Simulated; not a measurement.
A made-up structure of C2H4NSi (charge +1), singlet:

```xyz
8
angstrom
C 0.6131 0.7325 -0.1491
Si -0.9408 1.4139 -0.1520
C 0.5030 -1.1123 0.1349
N 0.4166 -2.2391 0.3098
H -2.1022 0.6204 0.0428
H -1.1584 2.8034 -0.3478
H 1.6222 1.0374 -0.2603
H 0.3357 -3.2325 0.4640
```

It is relaxed with PBE-D4/def2-SVP and then PBE0-D4/def2-TZVP. Atoms count as bonded within 1.22 times the sum of their covalent radii (H–H: 0.88 Å). The end point is not checked to be a true minimum.

Does its bonding change? (A judgement: the text doesn't fix the answer.)

Computed: Yes. Formed: C1–C3; broken: none.

Where it ends: The first stage lowers the energy by 2.36 eV in 9 steps. It ends as C₂H₄NSi ([NH][C][CH][SiH2]), total charge +1:
C1  (0.481, 0.408, -0.092)
Si2  (-0.977, 1.344, -0.139)
C3  (0.491, -0.940, 0.110)
N4  (0.495, -2.079, 0.281)
H5  (-2.283, 0.691, 0.043)
H6  (-0.888, 2.793, -0.363)
H7  (1.454, 0.876, -0.226)
H8  (0.517, -3.070, 0.428)
(Å)

Labels in which every atom is bracketed show which atoms are joined, not bond orders.

For scale, one of the runs: PBE0-D4/def2-TZVP relaxation, 154 basis functions, launched by `dft run in.yaml --threads 2 --pin off --events-out ev --progress --plain --max-ram 4352MiB`. Hardware: 2 CPU threads of an Intel Xeon Platinum 8259CL, shared host. Wall time about 47 s.
